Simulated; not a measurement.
A set of 12 reactions (ligand exchange), with CCSD(T)/CBS values in kJ/mol:

```csv
reaction,ΔE
`C[S][GaH2]` + `BO` → `B[O][GaH2]` + CH₃SH,41.3
`BN[SiH2]NC` + `O[SiH](O)[SiH3]` → `BO[SiH](O)[SiH3]` + `CN[SiH2]N`,4.0
`O[SiH](F)F` + `O[SiH](O)O` → `O[SiH](O)O[SiH](O)F` + H–F,19.3
`O/C(F)=N/[SiH3]` + `CC#CS` → `CC#CS[SiH3]` + `N=C(O)F`,-10.8
`C[NH][GeH2][Cl]` + `F[Si](F)(S)Cl` → `F[Si](F)(Cl)[S][GeH2][Cl]` + CH₃NH₂,-32.2
`C[Si](F)(F)I` + H–F → `C[Si](F)(F)F` + HI,-72.8
`C[BH][AlH][SiH2]C` + `N[SiH3]` → `C[SiH2]N[SiH3]` + `C[BH][AlH2]`,-57.6
`C[O][Al]([F])[Cl]` + H–F → `C[O][Al]([F])[F]` + HCl,-17.3
`C[NH][GeH2][Cl]` + `O[SiH](S)Cl` → `O[SiH](Cl)[S][GeH2][Cl]` + CH₃NH₂,-36.4
`C[N]([GeH3])[SiH2]F` + CH₃NH₂ → `CN[SiH2]F` + `C[NH][GeH3]`,10.9
`[SiH3][N]([SiH3])[AlH][Cl]` + `[OH][Ga]([Br])[Br]` → `[SiH3][O][Ga]([Br])[Br]` + `[SiH3][NH][AlH][Cl]`,-42.1
`C[N]([SiH3])[GeH3]` + `[SH][GeH3]` → `[GeH3][S][GeH3]` + `CN[SiH3]`,-41.1
```

Program: an electronic-structure code. Geometries: PBE0-D4/def2-TZVP. ΔE: electronic, gas phase. CBS: MP2 limit from def2 TZ/QZ plus the TZ coupled-cluster correction, frozen cores. This one scheme is used for every species. DFT in def2-TZVPP. B3LYP here is the variant with VWN-RPA as its local correlation; programs differ in this. Elements past krypton have def2 core potentials. For Br, Ga, Ge, I outer-core shells are correlated without core-valence functions, which leaves a few kJ/mol of doubt a bond. Scalar relativity is left out up to krypton. Each species was taken in one conformer, which may not be the lowest.

**Question.** Give the mean, mean absolute and largest difference (level minus CCSD(T)/CBS, kJ/mol) for: r2SCAN-D4, PBE0-D4, B3LYP-D4, B2PLYP, r2SCAN, PBE0, B3LYP, HF/def2-TZVPP, MP2/def2-TZVPP, SCS-MP2/def2-TZVPP, CCSD(T)/def2-TZVPP, MP2/def2-QZVPP, SCS-MP2/def2-QZVPP, CCSD/CBS(def2). (Best estimate.)

**Answer.** The calculation gave: 
| level | mean | mean absolute | largest |
| --- | --- | --- | --- |
| r2SCAN-D4 | -0.5 | 3.1 | 7.3 |
| PBE0-D4 | 0.9 | 5.7 | 14.6 |
| B3LYP-D4 | -2.3 | 3.0 | -5.6 |
| B2PLYP | -1.7 | 5.1 | -12.0 |
| r2SCAN | -0.4 | 3.4 | 8.0 |
| PBE0 | 1.1 | 4.7 | 16.6 |
| B3LYP | -1.9 | 7.6 | -15.8 |
| HF/def2-TZVPP | -6.4 | 12.5 | -28.8 |
| MP2/def2-TZVPP | -0.5 | 1.8 | -7.3 |
| SCS-MP2/def2-TZVPP | -1.7 | 4.8 | -11.7 |
| CCSD(T)/def2-TZVPP | -0.5 | 3.2 | -10.3 |
| MP2/def2-QZVPP | -0.4 | 2.0 | -8.5 |
| SCS-MP2/def2-QZVPP | -1.7 | 3.7 | -10.2 |
| CCSD/CBS(def2) | -0.9 | 2.1 | -4.2 |

The largest T1 diagnostic in the set is 0.016, for `B[O][GaH2]` (customary mark 0.02).

CCSD(T)/CBS is a level of theory with its own doubt, and the functionals carry their triple-zeta basis error, so these figures describe this set and don't rank the functionals.

Wall times of runs on species here (2 to 15 atoms): PBE0-D4/def2-TZVPP single point (43 runs), 0.15 to 20 s each on 2 to 4 threads, plus one NVIDIA H100 GPU for 5 of the runs; B3LYP-D4/def2-TZVPP single point (43 runs), 0.25 to 22 s each on 2 to 4 threads, plus one NVIDIA H100 GPU for 5 of the runs; PBE0-D4/def2-TZVP relaxation (43 runs), 0.65 s to 3 min each on 2 to 4 threads, plus one NVIDIA H100 GPU for 7 of the runs; PBE0-D4/def2-TZVP vibrational analysis (35 runs), 1.2 s to 9.5 min each on 2 to 4 threads, plus one NVIDIA H100 GPU for 4 of the runs. They ran on various AMD EPYC, Arm Neoverse and Intel Xeon processors (where recorded). Some hosts and some GPUs were shared, and the program was a development build.
